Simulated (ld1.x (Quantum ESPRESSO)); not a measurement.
# Pseudopotential generation for Kr: PAW, LDA (PZ), scalar-relativistic.

```
Element                 : Kr (Z = 36)
Generator               : ld1.x (Quantum ESPRESSO) 7.5
Type                    : PAW
Functional              : LDA (PZ)
Relativity              : scalar-relativistic
Frozen core             : [Ar] 3d10
Valence charge          : 8
Reference configuration : 4s2 4p5.5 (charge +0.5)
Partial waves           : 4s (bound): rcut 0.90, rcutus 1.20 bohr; 4s channel at 0.5 Ry: rcut 0.90, rcutus 1.20 bohr; 4p (bound): rcut 0.50, rcutus 0.60 bohr; 4p channel at -0.35 Ry: rcut 0.50, rcutus 0.60 bohr
Local potential         : all-electron potential smoothed inside 0.50 bohr (lloc = -1)
Core correction         : Bessel-smoothed model core inside 0.60 bohr
Augmentation charge     : PSQ, inside the norm-conserving radii
```

All-electron outer shells of the reference configuration (LDA (PZ), scalar-relativistic, ld1.x):

| shell | level (eV) | outermost node (bohr) | outermost maximum (bohr) |
| --- | --- | --- | --- |
| 4s | -28.52 | 0.64 | 1.32 |
| 4p | -14.39 | 0.67 | 1.54 |

Task: Does this generation succeed?

Result: No. ld1.x (Quantum ESPRESSO) 7.5 stopped with "compute_chi: chi too large beyond r_c": the function χ = (ε − T − V_loc)φ does not vanish beyond the cutoff radius. The 4p radius of 0.60 bohr lies inside the outermost node of the all-electron wave at 0.67 bohr.

Run time: the calculation behind this lasted 0.07 s of wall time on one thread (processor not recorded).
